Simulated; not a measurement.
Consider the redistribution: `BC[SiH2][NH][AlH2]` + `CS[SiH3]` → `BC[SiH2]S[SiH3]` + `C[NH][AlH2]`.

Gas-phase electronic energies from the program, PBE0-D4/def2-TZVP geometries. CCSD(T)/CBS is the MP2 limit (def2-TZVPP, def2-QZVPP) plus CCSD(T) − MP2 in def2-TZVPP, frozen cores. DFT in def2-TZVPP. One conformer a species, not always the lowest.

`BC[SiH2][NH][AlH2]`:

Cartesian coordinates in Å:
```
B -1.013 -2.122 -1.367
C -0.665 -1.402 -0.061
Si -0.314 0.424 -0.425
N 0.203 1.262 0.992
Al 1.765 2.055 1.326
H -0.156 -2.633 -2.031
H -2.137 -2.131 -1.784
H 0.250 -1.754 0.425
H -1.489 -1.362 0.661
H -1.555 1.029 -0.983
H 0.783 0.554 -1.418
H -0.493 1.321 1.725
H 2.889 1.983 0.217
H 1.929 2.777 2.725
```

`CS[SiH3]`:

```xyz
9

C     0.614    0.049    1.393
S    -0.658    1.014    0.529
Si   -0.637    0.005   -1.340
H     0.322   -0.997    1.480
H     0.706    0.473    2.393
H     1.577    0.126    0.888
H    -1.646    0.679   -2.192
H    -0.983   -1.433   -1.176
H     0.706    0.083   -1.976
```

`BC[SiH2]S[SiH3]`:

Cartesian coordinates in Å:
```
B 1.496 -0.623 0.738
C 0.271 -1.553 0.526
Si -1.136 -0.357 0.854
S -0.389 1.654 0.646
Si -0.207 1.677 -1.487
H 2.086 -0.157 -0.194
H 1.889 -0.382 1.843
H 0.174 -2.343 1.276
H 0.170 -1.965 -0.479
H -2.288 -0.569 -0.060
H -1.584 -0.434 2.266
H 1.016 2.438 -1.837
H -0.106 0.285 -1.996
H -1.393 2.327 -2.096
```

`C[NH][AlH2]`:

```xyz
9

C     0.576   -1.122    0.203
N    -0.502   -0.210   -0.116
Al   -0.463    1.555   -0.195
H     0.798   -1.810   -0.622
H     0.360   -1.728    1.091
H     1.489   -0.559    0.409
H    -1.364   -0.698   -0.310
H    -1.809    2.300   -0.576
H     0.916    2.271    0.116
```

```csv
level,ΔE (kJ/mol)
ωB97X-V,19.4
CCSD/CBS(def2),24.4
```

**Question.** What does CCSD(T)/CBS give? (An estimate is asked.)

**Answer.** The program gave: +21.3 kJ/mol. The listed levels differ from it by -1.9, 3.1 kJ/mol.

Largest T1 diagnostic among the species: 0.012.

In def2-TZVPP, CCSD(T) changes the Hartree–Fock value by −18.8 kJ/mol (the triples alone add −3.1 kJ/mol) and MP2 changes it by −20.1 kJ/mol. The D4 term adds −10.0 kJ/mol with B3LYP and −5.4 kJ/mol with PBE0; it sums over pairs of atoms, weighted by their polarisabilities, and B3LYP, whose exchange is more repulsive, gets the larger term.

B3LYP here is the variant with VWN-RPA as its local correlation; programs differ in this.

CCSD(T)/CBS has its own doubt, a few kJ/mol and more with outer-core shells, so smaller differences from it don't rank the levels.

Wall-clock times of runs on species here (9 to 14 atoms): PBE0-D4/def2-TZVPP single point (4 runs), 1.2 to 6 s each; wB97X-V/def2-TZVPP single point (4 runs), 3.5 to 14 s each; MP2/def2-QZVPP single point (4 runs), 6.5 to 49 s each; PBE0-D4/def2-TZVP relaxation (4 runs), 6.5 s to 1.8 min each; PBE0-D4/def2-TZVP vibrational analysis (2 runs), 39 to 86 s each; CCSD(T)/def2-TZVPP single point (4 runs), 16 s to 17 min each. They ran on 2 to 4 threads of Arm Neoverse V1 or Arm Neoverse V2 (where recorded). Some hosts were shared with other jobs. The program was a development build.
